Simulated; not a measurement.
A set of 12 reactions (group exchange), with CCSD(T)/CBS values in kJ/mol:

```tsv
reaction	ΔE
`CC[Si]F` + `CCI` → `C[Si]F` + `CCCI`	-15.3
`OC(F)[SeH]` + `C1C[SiH2]1` → `[SeH]C1C[SiH2]1` + `OCF`	-5.8
`OB(F)[NH][AlH2]` + `C=NCF` → `C=NB(O)F` + `FC[NH][AlH2]`	56.8
`O[Si](O)(O)[TeH]` + `CCOCC` → `CCO[Si](O)(O)O` + `CC[TeH]`	-103.4
`CS[SiH2]O[SiH3]` + `CC=C=N` → `CC([SiH3])=C=N` + `CS[SiH2]O`	85.4
`F[CH]([GeH3])CCl` + `COBF` → `FB[O][GeH3]` + `CC(F)CCl`	-129.1
`[CH3][SnH3]` + `CCO` → `C[CH](O)[SnH3]` + CH₄	11.9
`N[Si](F)(F)Cl` + `N[SiH2]CCl` → `N[SiH2]C[Si](N)(F)F` + Cl₂	173.6
`C[Se][InH2]` + `F[SiH2]Cl` → `C[Se][SiH](F)Cl` + `[InH3]`	58.6
`C=C[SiH](F)OC` + `BC=C` → `C=CBC=C` + `CO[SiH2]F`	-19.6
`[SiH3][C](=S)[GeH3]` + `O[SiH2]S[SiH3]` → `O[SiH2]S[SiH2][SiH3]` + `S=[CH][GeH3]`	-1.7
`[CH3][InH2]` + SiH₄ → `[SiH3][InH2]` + CH₄	-53.3
```

Gas-phase electronic energies from the program, PBE0-D4/def2-TZVP geometries. CCSD(T)/CBS is the MP2 limit (def2-TZVPP, def2-QZVPP) plus CCSD(T) − MP2 in def2-TZVPP, frozen cores. This one scheme is used for every species. Functionals use def2-TZVPP. B3LYP here is the variant with VWN-RPA as its local correlation; programs differ in this. Elements past krypton have def2 core potentials. For Ge, I, In, Se, Sn, Te outer-core shells are correlated without core-valence functions, which leaves a few kJ/mol of doubt a bond. Scalar relativity is left out up to krypton. Each species was taken in one conformer, which may not be the lowest.

Problem. Give the mean, mean absolute and largest difference (level minus CCSD(T)/CBS, kJ/mol) for: PBE-D4, B3LYP-D4, ωB97M-V, B2PLYP, PBE, r2SCAN, PBE0, SCS-MP2/def2-TZVPP, CCSD/def2-TZVPP, CCSD(T)/def2-TZVPP, HF/def2-QZVPP, MP2/def2-QZVPP, SCS-MP2/def2-QZVPP, HF/CBS(def2). (Estimate.)

Solution. The program gave:
```tsv
level	mean	mean absolute	largest
PBE-D4	-2.3	10.8	22.7
B3LYP-D4	-0.7	4.5	-9.0
ωB97M-V	0.0	2.9	-10.7
B2PLYP	0.9	2.4	-4.8
PBE	-1.1	10.5	24.0
r2SCAN	0.3	5.1	13.1
PBE0	-0.4	7.2	17.9
SCS-MP2/def2-TZVPP	0.9	4.0	9.7
CCSD/def2-TZVPP	0.4	2.1	4.7
CCSD(T)/def2-TZVPP	-0.1	1.1	-3.0
HF/def2-QZVPP	4.3	8.7	28.2
MP2/def2-QZVPP	0.3	3.9	11.5
SCS-MP2/def2-QZVPP	0.9	4.0	9.1
HF/CBS(def2)	4.3	8.8	28.1
```

The largest T1 diagnostic in the set is 0.014, for `[SiH3][C](=S)[GeH3]` (customary mark 0.02).

CCSD(T)/CBS is a level of theory with its own doubt, and the functionals carry their triple-zeta basis error, so these figures describe this set and don't rank the functionals.

Wall-clock times of runs on species here (2 to 15 atoms): PBE-D4/def2-TZVPP single point (47 runs), 0.3 to 10 s each on 2 to 4 threads, plus one NVIDIA H100 GPU for 3 of the runs; B97M-V/def2-TZVPP single point (33 runs), 1 to 33 s each on 2 to 4 threads; MP2/def2-QZVPP single point (40 runs), 4.2 to 69 s each on 2 to 4 threads, plus one NVIDIA H100 GPU for 5 of the runs; PBE0-D4/def2-TZVP vibrational analysis (32 runs), 1.7 s to 7.5 min each on 2 to 4 threads. They ran on various AMD EPYC, Arm Neoverse and Intel Xeon processors (where recorded). Some hosts and some GPUs were shared, so the times are rough. The program was a development build.
